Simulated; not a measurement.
`[NH2][In]([F])[SH]` and `C[CH2][In]([F])[SH]` differ in one atom or group.

PBE0-D4/def2-TZVP geometries, multiplicity 1. Each molecule was computed in one conformer, which needn't be the lowest.

Elements past krypton have def2 core potentials.

| property | `[NH2][In]([F])[SH]` |
| --- | --- |
| HOMO energy (PBE0/def2-TZVPP) / eV | -7.71 |
| size of the dipole moment (PBE/def2-TZVPP) / D | 2.39 |
| LUMO energy (PBE/def2-TZVPP) / eV | -2.56 |
| HOMO energy (ωB97M-V/def2-TZVPP) / eV | -9.95 |
| LUMO energy (ωB97M-V/def2-TZVPP) / eV | 0.15 |
| LUMO energy (PBE0/def2-TZVPP) / eV | -1.69 |

(1) Give the same properties after the change, and the shifts. (Estimate.)

Results:

(1) Computed: 
```
                                      property  `C[CH2][In]([F])[SH]`  shift
            HOMO energy (PBE0/def2-TZVPP) / eV                  -7.64   0.07
size of the dipole moment (PBE/def2-TZVPP) / D                   4.35   1.96
             LUMO energy (PBE/def2-TZVPP) / eV                  -2.09   0.47
         HOMO energy (ωB97M-V/def2-TZVPP) / eV                  -9.84   0.11
         LUMO energy (ωB97M-V/def2-TZVPP) / eV                   0.36   0.21
            LUMO energy (PBE0/def2-TZVPP) / eV                  -1.23   0.46
```

With PBE0 the HOMO rises by 0.07 eV and the LUMO rises by 0.46 eV, so the gap widens by about 0.39 eV. PBE moves the HOMO by -0.03 eV and ωB97M-V by 0.11 eV. Dipoles are sizes alone; their direction can turn.

Positive LUMOs are unbound, so they and the gaps depend on the basis.

Wall times of runs on species here (7 to 11 atoms): PBE0-D4/def2-TZVPP single point (2 runs), 3.2 to 7 s each on 2 to 4 threads; wB97M-V/def2-TZVPP single point (2 runs), 12 to 25 s each on 2 to 4 threads; PBE0-D4/def2-TZVP relaxation (2 runs), 46 s to 4.1 min each on 2 to 4 threads; PBE0-D4/def2-TZVP vibrational analysis, 6.2 min on 4 threads. The processor was AMD EPYC 7R13 (where recorded). Some hosts were shared with other jobs. The program was a development build.
